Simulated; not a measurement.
Cost and result for the atomization energy of `CSBO` (9 atoms, 8 bonds).

Z-matrix (Å, degrees):
```
C
S 1 1.810
H 1 1.089 2 110.2
H 1 1.089 2 109.3 3 120.3
H 1 1.089 2 109.3 3 -120.3
B 2 1.792 1 102.3 3 0.2
O 6 1.356 2 117.9 1 180.0
H 6 1.201 2 120.0 1 -0.0
H 7 0.959 6 113.0 2 -180.0
```

Total charge 0; spin multiplicity 1. All single points use the PBE0-D4/def2-TZVP geometry. It is one conformer, not always the lowest. Program: an electronic-structure code. All runs use 2 threads of an Arm Neoverse V2 on a shared host. Times are those of one run each, without the atoms' runs, and a repeat can differ threefold. Electronic energies, without spin–orbit coupling; frozen cores. CCSD(T)/CBS adds CCSD(T) − MP2 in def2-TZVPP to the MP2 limit, and its time is that of the two runs behind it. T1 = 0.013.

CCSD(T)/CBS is a level of theory with its own doubt, some kJ/mol a heavy atom from the limit and from the frozen cores, so smaller differences don't rank the functionals.

| level | functions | wall time | atomization (kJ/mol) | difference from CCSD(T)/CBS | per bond |
| --- | --- | --- | --- | --- | --- |
| revPBE-D4/def2-TZVPP | 205 | 1.8 s | 3394.8 | -8.2 | -1.0 |
| BLYP-D4/def2-TZVPP | 205 | 1.8 s | 3402.8 | -0.2 | 0.0 |
| CCSD(T)/def2-SVP | 85 | 2.2 s | 3230.3 | -172.7 | -21.6 |
| PBE-D4/def2-TZVPP (with forces) | 205 | 2.3 s | 3479.1 | 76.1 | 9.5 |
| BHLYP-D4/def2-TZVPP | 205 | 2.4 s | 3311.0 | -92.0 | -11.5 |
| PBE-QIDH/def2-TZVPP | 205 | 4.1 s | 3392.4 | -10.6 | -1.3 |
| r2SCANh-D4/def2-TZVPP | 205 | 4.2 s | 3408.4 | 5.4 | 0.7 |
| r2SCAN-D4/def2-TZVPP (with forces) | 205 | 4.3 s | 3430.0 | 27.0 | 3.4 |
| ωB97X-V/def2-TZVPP | 205 | 7 s | 3414.3 | 11.3 | 1.4 |
| ωB97M-V/def2-TZVPP (with forces) | 205 | 10 s | 3427.4 | 24.4 | 3.0 |
| MP2/def2-QZVPP | 391 | 16 s | 3431.8 | 28.8 | 3.6 |
| CCSD(T)/def2-TZVPP | 205 | 57 s | 3318.3 | -84.7 | -10.6 |
| CCSD(T)/CBS(def2) | – | 73 s | 3403.0 | 0.0 | 0.0 |

From PBE to PBE0 (25 % exact exchange), in def2-TZVPP and without D4, the atomization energy moves by −58.1 kJ/mol: exact exchange takes away binding that semilocal exchange gives to molecules. At CCSD(T), def2-SVP lies −172.7 kJ/mol from the extrapolated value and def2-TZVPP −84.8 kJ/mol: correlation converges slowly with the basis, and small sets miss more of it in the bonded molecule than in its fragments. In def2-TZVPP, CCSD(T) changes the Hartree–Fock value by +795.2 kJ/mol (the triples alone add +50.0 kJ/mol) and MP2 changes it by +858.9 kJ/mol; breaking electron pairs costs correlation energy, which Hartree–Fock lacks.
